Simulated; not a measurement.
Two members of one family (Ln(fmdH)3), computed with an electronic-structure code in the gas phase; def2 core potentials for Nd, Sm, no spin–orbit coupling. The two geometries come from different levels. HOMO and LUMO are taken over both spins. With an open 4f shell the SCF may have ended above the lowest state. The structures are stationary points that may keep the symmetry of their start. Remarks come from the PBE and PBE0 runs and from stability tests at other levels; not every state was tested.

First: Nd(fmdH)3 (quartet, charge 0, PBE-D4/def2-SVP geometry).

Cartesian coordinates in Å:
```
Nd -0.061 0.081 0.017
N -0.259 0.846 2.354
C 0.279 -0.277 2.831
N 0.529 -1.279 1.989
H -0.388 1.572 3.061
H 0.522 -0.374 3.921
H 0.952 -2.096 2.434
N 0.510 2.123 -1.244
C 1.761 1.712 -1.459
N 2.187 0.606 -0.851
H 0.256 2.958 -1.776
H 2.438 2.283 -2.146
H 3.152 0.355 -1.081
N -2.387 -0.395 -0.651
C -2.026 -1.454 -1.376
N -0.729 -1.698 -1.554
H -3.398 -0.300 -0.537
H -2.799 -2.130 -1.822
H -0.538 -2.535 -2.110
```

```json
{"level": "PBE-D4/def2-SVP", "HOMO (eV)": "-4.42", "LUMO (eV)": "-3.19", "gap (eV)": "1.23"}
{"level": "PBE-D4/def2-TZVP", "HOMO (eV)": "-4.64", "LUMO (eV)": "-3.38", "gap (eV)": "1.26"}
{"level": "r2SCAN-D4/def2-TZVP", "HOMO (eV)": "-5.17", "LUMO (eV)": "-2.69", "gap (eV)": "2.48"}
{"level": "PBE0-D4/def2-SVP", "HOMO (eV)": "-5.91", "LUMO (eV)": "-0.84", "gap (eV)": "5.07"}
{"level": "PBE0-D4/def2-TZVP", "HOMO (eV)": "-6.15", "LUMO (eV)": "-0.90", "gap (eV)": "5.26"}
```

Metal–donor distances: 6 × N 2.47 Å.

Second: Sm(fmdH)3 (sextet, charge 0, r2SCAN-D4/def2-SVP geometry).

Cartesian coordinates in Å:
```
Sm -0.184 -0.094 0.034
N 0.657 -0.823 -2.137
C 1.861 -1.060 -1.632
N 2.007 -1.089 -0.314
H 0.654 -0.767 -3.152
H 2.738 -1.212 -2.302
H 2.971 -1.207 -0.016
N -2.612 -0.192 -0.048
C -2.654 -1.291 0.693
N -1.511 -1.832 1.095
H -3.527 0.182 -0.279
H -3.628 -1.749 0.976
H -1.626 -2.685 1.632
N 0.360 2.253 -0.303
C 0.824 2.368 0.933
N 0.554 1.408 1.809
H 0.670 2.995 -0.923
H 1.446 3.244 1.225
H 1.000 1.552 2.710
```

Task: Estimate how these quantities change from the first to the second (second minus first).

Result: 
```json
{"level": "PBE-D4/def2-SVP", "Δ HOMO (eV)": "-0.09", "Δ LUMO (eV)": "-0.85", "Δ gap (eV)": "-0.76"}
{"level": "PBE-D4/def2-TZVP", "Δ HOMO (eV)": "-0.15", "Δ LUMO (eV)": "-0.91", "Δ gap (eV)": "-0.75"}
{"level": "r2SCAN-D4/def2-TZVP", "Δ HOMO (eV)": "-0.03", "Δ LUMO (eV)": "-1.30", "Δ gap (eV)": "-1.27"}
{"level": "PBE0-D4/def2-SVP", "Δ HOMO (eV)": "-0.04", "Δ LUMO (eV)": "-1.55", "Δ gap (eV)": "-1.51"}
{"level": "PBE0-D4/def2-TZVP", "Δ HOMO (eV)": "-0.03", "Δ LUMO (eV)": "-1.54", "Δ gap (eV)": "-1.51"}
```

Metal–donor distances: 6 × N 2.43 to 2.44 Å. Remarks: spin-contaminated (⟨S²⟩ up to 8.90).

Wall times with 19 atoms in the input: PBE-D4/def2-SVP single point (2 runs), 25 to 39 s each; PBE0-D4/def2-SVP single point (2 runs), 36 s to 1.9 min each; PBE-D4/def2-TZVP single point (2 runs), 42 s to 2 min each; PBE-D4/def2-SVP relaxation, 2.4 min; PBE0-D4/def2-TZVP single point (2 runs), 1.7 to 3.1 min each; r2SCAN-D4/def2-TZVP single point (2 runs), 3.3 to 4.8 min each; r2SCAN-D4/def2-SVP relaxation, 17 min. They ran on 4 threads of AMD EPYC 9R45 or Arm Neoverse V2. Launch command: `dft run in.yaml --threads 4 --pin off --events-out ev --progress --plain --max-ram 6963MiB`. The times give a sense of scale, and aren't a controlled comparison. The hosts were shared with other jobs. The program was a development build.
